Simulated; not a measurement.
Basis sets compared for Cu(C2H4)Me (C3H7Cu). The state is a singlet with charge 0. Geometry PBE-D4/def2-SVP. The program on 4 threads of Arm Neoverse V1 on a shared host; times are rough, and most runs start from earlier orbitals.

```csv
atom,x (Å),y (Å),z (Å)
Cu1,-0.153,0.005,-0.254
C2,0.862,-0.782,1.392
C3,0.863,0.595,1.461
H4,0.108,-1.384,1.928
H5,1.712,-1.338,0.961
H6,1.716,1.189,1.089
H7,0.112,1.142,2.056
C8,-1.145,0.133,-1.896
H9,-0.566,0.636,-2.701
H10,-2.100,0.688,-1.767
H11,-1.408,-0.882,-2.270
```

Binding counts from free atoms (Cu doublet, C triplet, H doublet) in the same basis, without a counterpoise term.

```json
{"level": "PBE-D4/def2-SVP", "functions": "108", "energy (Eh)": "-1758.2924", "HOMO (eV)": "-4.82", "LUMO (eV)": "-2.37", "binding per atom (eV)": "3.89", "wall time": "2 s"}
{"level": "PBE-D4/def2-TZVP", "functions": "180", "energy (Eh)": "-1758.6763", "HOMO (eV)": "-5.01", "LUMO (eV)": "-2.54", "binding per atom (eV)": "3.83", "wall time": "2.8 s"}
{"level": "r2SCAN-D4/def2-TZVP", "functions": "180", "energy (Eh)": "-1758.9931", "HOMO (eV)": "-5.09", "LUMO (eV)": "-2.40", "binding per atom (eV)": "3.78", "wall time": "4.8 s"}
{"level": "PBE0-D4/def2-SVP", "functions": "108", "energy (Eh)": "-1758.3093", "HOMO (eV)": "-5.85", "LUMO (eV)": "-1.46", "binding per atom (eV)": "3.80", "wall time": "3.1 s"}
{"level": "PBE0-D4/def2-TZVP (with forces)", "functions": "180", "energy (Eh)": "-1758.6800", "HOMO (eV)": "-6.01", "LUMO (eV)": "-1.63", "binding per atom (eV)": "3.74", "wall time": "5.5 s"}
```

Task: Estimate the rows for PBE-D4/def2-TZVPD, r2SCAN-D4/def2-TZVPD, PBE0-D4/def2-TZVPD.

Result: 
| level | functions | energy (Eh) | HOMO (eV) | LUMO (eV) | binding per atom (eV) | wall time |
| --- | --- | --- | --- | --- | --- | --- |
| PBE-D4/def2-TZVPD | 222 | -1758.6777 | -5.04 | -2.59 | 3.83 | 3.7 s |
| r2SCAN-D4/def2-TZVPD | 222 | -1758.9940 | -5.11 | -2.43 | 3.78 | 6.5 s |
| PBE0-D4/def2-TZVPD | 222 | -1758.6811 | -6.03 | -1.68 | 3.74 | 6 s |
